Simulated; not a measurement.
Problem. Successive ionisation energies (eV) of one element, from differences of total energies of ions in their ground configurations, starting at charge 22: 604.39, 631.35, 749.09, 782.79, 903.91, 957.59, 1012.3, 1068.0, 1124.6, 1182.1, 1240.5, 1320.0, 1381.6, 1444.1, 1507.6, 1571.9, 1637.1, 1703.1, 2052.2, 2114.5, 2177.0, 2239.8. Calculated with a radial shooting solver on a logarithmic mesh with Libxc functionals: scalar-relativistic Kohn-Sham, r2SCAN, spin-polarised, spherical densities, finite nucleus; open shells are filled with parallel spins first (spin-orbit coupling, left out, can overturn this in heavy ions); meta-GGA in the generalised Kohn-Sham scheme; Fermi nuclear charge, rms radius 5.6915 fm. Which element is it?

Solution. Radon (Z = 86). The first species listed is Rn22+ in [Kr] 4d10 4f14 5s2 5p2, the last Rn43+ in [Kr] 4d7.

Cost: 23 timed runs behind this took 0.15 to 0.23 s of wall time each (median 0.16 s), on one thread (processor not recorded).
